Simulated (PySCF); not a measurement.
## One change at a time: excitation energies

Computed with PySCF, TDDFT B3LYP/def2-SVPD, vertical, gas phase, core orbitals frozen in the response. Geometries: GFN2-xTB; one conformer of each isolated species. Triplets are in the Tamm–Dancoff approximation.

Parent: `ClC(Cl)[SiH2]CC`, with lowest singlet excitation energy 6.13 eV, S1–T1 gap 0.53 eV, HOMO energy -7.84 eV, LUMO energy -0.60 eV, mean static polarisability 92.2 au. Its spectrum: 202 nm (f 0.013); 184 nm (f 0.003); 180 nm (f 0.025); 173 nm (f 0.012); 172 nm (f 0.000).

Give the shifts from the parent for: H on C replaced by Cl (`ClCC[SiH2]C(Cl)Cl`); H on C replaced by CH=NH (`[H]/N=C\CC[SiH2]C(Cl)Cl`); H on C replaced by CH3 (`CCC[SiH2]C(Cl)Cl`); H on C replaced by SH (`SCC[SiH2]C(Cl)Cl`).

```json
{"change": "H on C replaced by Cl", "SMILES": "ClCC[SiH2]C(Cl)Cl", "Δ S1 (eV)": "+0.13", "Δ S1−T1 (eV)": "+0.01", "Δ HOMO (eV)": "-0.02", "Δ LUMO (eV)": "+0.15", "Δ α (au)": "+12.5"}
{"change": "H on C replaced by CH=NH", "SMILES": "[H]/N=C\\CC[SiH2]C(Cl)Cl", "Δ S1 (eV)": "-1.04", "Δ S1−T1 (eV)": "+0.25", "Δ HOMO (eV)": "+0.54", "Δ LUMO (eV)": "-0.14", "Δ α (au)": "+17.3"}
{"change": "H on C replaced by CH3", "SMILES": "CCC[SiH2]C(Cl)Cl", "Δ S1 (eV)": "0.00", "Δ S1−T1 (eV)": "0.00", "Δ HOMO (eV)": "+0.02", "Δ LUMO (eV)": "+0.03", "Δ α (au)": "+12.5"}
{"change": "H on C replaced by SH", "SMILES": "SCC[SiH2]C(Cl)Cl", "Δ S1 (eV)": "-0.91", "Δ S1−T1 (eV)": "-0.23", "Δ HOMO (eV)": "+1.22", "Δ LUMO (eV)": "-0.20", "Δ α (au)": "+21.5"}
```

S1 falls most with H on C replaced by CH=NH (-1.04 eV), and it rises most with H on C replaced by Cl (+0.13 eV). S1 is simply the lowest singlet of each species and needn't be the same kind of state throughout. Over these 4 changes the shifts of S1 and of the HOMO–LUMO gap correlate with r = 0.87.

Lowest levels of each derivative:
- `ClCC[SiH2]C(Cl)Cl`: 6.26 eV (f 0.014); 6.66 eV (f 0.007); 6.87 eV (f 0.020)
- `[H]/N=C\CC[SiH2]C(Cl)Cl`: 5.09 eV (f 0.002); 5.98 eV (f 0.003); 6.15 eV (f 0.014)
- `CCC[SiH2]C(Cl)Cl`: 6.13 eV (f 0.012); 6.74 eV (f 0.003); 6.88 eV (f 0.026)
- `SCC[SiH2]C(Cl)Cl`: 5.22 eV (f 0.009); 5.31 eV (f 0.002); 5.87 eV (f 0.021)

Timing: 5 timed runs behind this (TDDFT B3LYP/def2-SVPD; inputs of 14 to 17 atoms) took 57 s to 2.1 min of wall time each (median 84 s), on one thread of Arm Neoverse N1. The hosts were shared with other jobs, which can slow a run.
